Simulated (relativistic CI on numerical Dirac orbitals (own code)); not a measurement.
Level scheme of Th43+

These numbers are calculated, not measured: Dirac-Coulomb-Breit CI, separate exchange-only KLI orbitals for each configuration, QED by a radiative potential, unscaled Slater integrals (own radial code, finite nucleus).

Configuration list (outside the closed core [Ar] 3d10): 4s2 4p6 4d10 4f, 4s2 4p6 4d9 4f2, 4s2 4p6 4d10 5s, 4s2 4p5 4d10 4f2, 4s2 4p6 4d10 5p, 4s 4p6 4d10 4f2, 4s2 4p4 4d10 4f3, 4s2 4p6 4d10 5d, 4s2 4p6 4d9 4f 5s, 4s2 4p6 4d8 4f2 5s, 4s2 4p6 4d10 5f, 4s2 4p6 4d9 5s2, 4s2 4p6 4d9 4f 5p, 4p6 4d10 4f3, 4s2 4p6 4d9 5s 5p, 4s2 4p6 4d10 5g. Levels of other configurations are missing.

The lowest level is 4s2 4p6 4d10 4f 2F°_5/2, with 100 % of that term; Hund's rules for 4s2 4p6 4d10 4f give 2F° with J = 5/2, in agreement.

| No. | Configuration | Term | J | E (eV) | % | Next component (%) | jj configuration (%) |
| --- | --- | --- | --- | --- | --- | --- | --- |
| 1 | 4s2 4p6 4d10 4f | 2F° | 5/2 | 0.000 | 100 |  | 4f5/2 (100) |
| 2 | 4s2 4p6 4d10 4f | 2F° | 7/2 | 13.360 | 100 |  | 4f7/2 (100) |
| 3 | 4d9 4f2(3H) | 4F | 3/2 | 273.260 | 89 | 8 2D | 4d5/2^5 4f5/2^2 (89) |
| 4 | 4d9 4f2(3H) | 4F | 5/2 | 273.626 | 43 | 28 4G | 4d5/2^5 4f5/2^2 (95) |
| 5 | 4d9 4f2(3H) | 4G | 7/2 | 276.825 | 38 | 21 2F | 4d5/2^5 4f5/2^2 (92) |
| 6 | 4d9 4f2(3H) | 2K | 13/2 | 279.319 | 45 | 34 4K | 4d5/2^5 4f5/2^2 (99) |
| 7 | 4d9 4f2(3H) | 4H | 9/2 | 280.913 | 34 | 23 2G | 4d5/2^5 4f5/2^2 (95) |
| 8 | 4s2 4p6 4d9 4f2 | 4F | 5/2 | 281.618 | 24 | 24 4G | 4d5/2^5 4f5/2^2 (91) |
| 9 | 4d9 4f2(3H) | 4I | 11/2 | 282.831 | 32 | 24 2I | 4d5/2^5 4f5/2^2 (98) |
| 10 | 4d9 4f2(3F) | 4D | 3/2 | 284.739 | 42 | 20 4F | 4d5/2^5 4f5/2^2 (86) |
| 11 | 4d9 4f2(3H) | 4G | 7/2 | 285.598 | 37 | 19 4F | 4d5/2^5 4f5/2^2 (89) |
| 12 | 4d9 4f2(3H) | 4F | 7/2 | 286.022 | 39 | 24 4D | 4d5/2^5 4f5/2 4f7/2 (95) |
| 13 | 4d9 4f2(3F) | 4P | 1/2 | 287.140 | 57 | 28 4D | 4d5/2^5 4f5/2^2 (84) |
| 14 | 4d9 4f2(3F) | 4F | 9/2 | 288.406 | 35 | 28 4G | 4d5/2^5 4f5/2 4f7/2 (63) |
| 15 | 4s2 4p6 4d9 4f2 | 4H | 9/2 | 289.199 | 21 | 20 2G | 4d5/2^5 4f5/2^2 (63) |
| 16 | 4d9 4f2(3H) | 4F | 5/2 | 289.580 | 41 | 37 2F | 4d5/2^5 4f5/2 4f7/2 (89) |
| 17 | 4d9 4f2(3H) | 4K | 15/2 | 289.631 | 72 | 23 2K | 4d5/2^5 4f5/2 4f7/2 (100) |
| 18 | 4d9 4f2(3F) | 4H | 11/2 | 291.541 | 49 | 36 4G | 4d5/2^5 4f5/2 4f7/2 (96) |
| 19 | 4d9 4f2(3P) | 4D | 7/2 | 291.620 | 36 | 36 2G | 4d5/2^5 4f5/2 4f7/2 (95) |
| 20 | 4d9 4f2(3F) | 4H | 13/2 | 292.910 | 44 | 30 2I | 4d5/2^5 4f5/2 4f7/2 (97) |
| 21 | 4d9 4f2(3F) | 2F | 5/2 | 294.178 | 32 | 32 4D | 4d5/2^5 4f5/2 4f7/2 (89) |
| 22 | 4d9 4f2(3H) | 4K | 17/2 | 294.414 | 51 | 49 2L | 4d5/2^5 4f5/2 4f7/2 (84) |
| 23 | 4d9 4f2(3H) | 2H | 9/2 | 294.557 | 46 | 29 2G | 4d5/2^5 4f5/2 4f7/2 (96) |
| 24 | 4d9 4f2(3H) | 4I | 13/2 | 295.771 | 42 | 26 2K | 4d5/2^5 4f5/2 4f7/2 (99) |
| 25 | 4d9 4f2(3H) | 4G | 9/2 | 296.068 | 47 | 22 2H | 4d5/2^5 4f5/2 4f7/2 (93) |
| 26 | 4d9 4f2(1G) | 2H | 11/2 | 296.115 | 32 | 25 2I | 4d5/2^5 4f5/2 4f7/2 (98) |
| 27 | 4d9 4f2(1G) | 2D | 3/2 | 296.196 | 64 | 12 2P | 4d5/2^5 4f5/2 4f7/2 (91) |
| 28 | 4d9 4f2(3F) | 2G | 7/2 | 296.688 | 32 | 29 2F | 4d5/2^5 4f5/2 4f7/2 (86) |
| 29 | 4d9 4f2(3F) | 4D | 1/2 | 297.118 | 43 | 36 2P | 4d5/2^5 4f5/2 4f7/2 (95) |
| 30 | 4d9 4f2(3P) | 4D | 5/2 | 297.713 | 35 | 23 2D | 4d5/2^5 4f5/2^2 (64) |
| 31 | 4d9 4f2(3F) | 4P | 3/2 | 299.980 | 37 | 34 2D | 4d5/2^5 4f5/2 4f7/2 (91) |
| 32 | 4d9 4f2(3F) | 4H | 11/2 | 300.428 | 54 | 20 4G | 4d5/2^5 4f5/2 4f7/2 (94) |
| 33 | 4d9 4f2(1I) | 2G | 9/2 | 301.994 | 41 | 36 2H | 4d5/2^5 4f5/2 4f7/2 (93) |
| 34 | 4d9 4f2(3P) | 4D | 7/2 | 302.233 | 31 | 23 2G | 4d5/2^5 4f5/2 4f7/2 (95) |
| 35 | 4d9 4f2(3H) | 4I | 15/2 | 303.447 | 60 | 34 2K | 4d5/2^5 4f5/2 4f7/2 (61) |
| 36 | 4d9 4f2(1I) | 2L | 17/2 | 303.866 | 51 | 49 4K | 4d5/2^5 4f7/2^2 (84) |
| 37 | 4d9 4f2(1G) | 2I | 13/2 | 304.503 | 53 | 38 4H | 4d5/2^5 4f7/2^2 (57) |
| 38 | 4d9 4f2(1D) | 2D | 5/2 | 304.876 | 33 | 22 4P | 4d5/2^5 4f5/2 4f7/2 (60) |
| 39 | 4d9 4f2(3H) | 2F | 7/2 | 305.011 | 49 | 18 2G | 4d5/2^5 4f7/2^2 (87) |
| 40 | 4d9 4f2(3H) | 2H | 11/2 | 305.984 | 48 | 27 4G | 4d5/2^5 4f5/2 4f7/2 (61) |
| 41 | 4d9 4f2(3P) | 4F | 9/2 | 306.498 | 40 | 31 2G | 4d5/2^5 4f5/2 4f7/2 (90) |
| 42 | 4d9 4f2(3H) | 4G | 5/2 | 307.287 | 35 | 28 2D | 4d5/2^5 4f5/2 4f7/2 (64) |
| 43 | 4d9 4f2(1G) | 2H | 11/2 | 307.979 | 50 | 33 4G | 4d5/2^5 4f7/2^2 (92) |
| 44 | 4d9 4f2(3P) | 4F | 7/2 | 307.998 | 48 | 28 2F | 4d5/2^5 4f5/2 4f7/2 (85) |
| 45 | 4d9 4f2(3F) | 4H | 13/2 | 308.568 | 48 | 39 2I | 4d5/2^5 4f7/2^2 (58) |
| 46 | 4d9 4f2(3P) | 2P | 3/2 | 308.950 | 27 | 25 4D | 4d5/2^5 4f5/2 4f7/2 (91) |
| 47 | 4d9 4f2(3P) | 2P | 1/2 | 309.474 | 42 | 30 2S | 4d5/2^5 4f5/2 4f7/2 (78) |
| 48 | 4d9 4f2(1D) | 2G | 9/2 | 309.809 | 54 | 26 4F | 4d5/2^5 4f7/2^2 (86) |
| 49 | 4d9 4f2(3P) | 2F | 5/2 | 310.407 | 47 | 21 4P | 4d5/2^5 4f5/2 4f7/2 (91) |
| 50 | 4d9 4f2(3F) | 2P | 3/2 | 310.845 | 41 | 31 2D | 4d5/2^5 4f7/2^2 (86) |
| 51 | 4d9 4f2(1I) | 2K | 15/2 | 312.613 | 61 | 20 4I | 4d5/2^5 4f7/2^2 (61) |
| 52 | 4d9 4f2(3F) | 2D | 5/2 | 312.724 | 40 | 30 4P | 4d5/2^5 4f7/2^2 (81) |
| 53 | 4d9 4f2(3H) | 4H | 7/2 | 312.816 | 43 | 33 2G | 4d5/2^5 4f5/2 4f7/2 (52) |
| 54 | 4d9 4f2(1I) | 2H | 11/2 | 313.319 | 51 | 34 2I | 4d5/2^5 4f7/2^2 (60) |
| 55 | 4d9 4f2(3F) | 2P | 3/2 | 315.018 | 31 | 29 4F | 4d5/2^5 4f5/2 4f7/2 (52) |
| 56 | 4d9 4f2(1I) | 2I | 13/2 | 319.500 | 48 | 32 4H | 4d5/2^5 4f7/2^2 (82) |
| 57 | 4d9 4f2(3P) | 4F | 9/2 | 319.760 | 40 | 38 2G | 4d5/2^5 4f7/2^2 (89) |
| 58 | 4d9 4f2(1D) | 2F | 7/2 | 319.818 | 47 | 18 4D | 4d5/2^5 4f7/2^2 (91) |
| 59 | 4d9 4f2(3H) | 4F | 7/2 | 321.880 | 29 | 25 4G | 4d5/2^5 4f7/2^2 (51) |
| 60 | 4d9 4f2(3H) | 4F | 9/2 | 322.487 | 37 | 34 2H | 4d5/2^5 4f7/2^2 (73) |
| 61 | 4d9 4f2(3P) | 2P | 1/2 | 323.143 | 55 | 19 2S | 4d5/2^5 4f7/2^2 (90) |
| 62 | 4d9 4f2(3P) | 2P | 3/2 | 324.414 | 35 | 34 2D | 4d5/2^5 4f7/2^2 (90) |
| 63 | 4d9 4f2(3H) | 4K | 11/2 | 324.805 | 64 | 31 2I | 4d3/2^3 4d5/2^6 4f5/2^2 (96) |
| 64 | 4d9 4f2(3P) | 4P | 5/2 | 326.156 | 39 | 18 2F | 4d5/2^5 4f7/2^2 (59) |
| 65 | 4d9 4f2(1D) | 2F | 5/2 | 329.160 | 55 | 26 4G | 4d3/2^3 4d5/2^6 4f5/2^2 (91) |
| 66 | 4d9 4f2(3H) | 2H | 9/2 | 331.270 | 46 | 44 4I | 4d3/2^3 4d5/2^6 4f5/2^2 (96) |
| 67 | 4d9 4f2(1S) | 2D | 5/2 | 332.559 | 74 | 8 2F | 4d5/2^5 4f7/2^2 (86) |
| 68 | 4d9 4f2(3F) | 2P | 1/2 | 335.205 | 62 | 24 4D | 4d3/2^3 4d5/2^6 4f5/2^2 (80) |
| 69 | 4d9 4f2(3F) | 4H | 7/2 | 335.285 | 62 | 31 2G | 4d3/2^3 4d5/2^6 4f5/2^2 (81) |
| 70 | 4d9 4f2(3H) | 2F | 7/2 | 337.655 | 27 | 22 2G | 4d3/2^3 4d5/2^6 4f5/2 4f7/2 (89) |

Energies count from the lowest computed level; ° marks odd parity. Percentages are summed over parent terms; the parents shown are those of the largest component, closed shells are left out there. Filled j subshells are mostly left out of the jj labels.

The mean weight of the leading LS term, summed over parents, in these 70 levels is 46 %, and that of the leading jj configuration (from the same eigenvectors) 84 %, so jj coupling describes them better and the LS labels are nominal.

At this charge energies of transitions that change n are usually good to better than 1 %, and those within a shell (Δn = 0) to a few per cent.

LS names give the leading component of a level, which can be under half, so a name can repeat, a term be missing and a line seem to break the LS rules.

Timing: the calculation behind this took 1.6 s of wall time on one thread (processor not recorded).
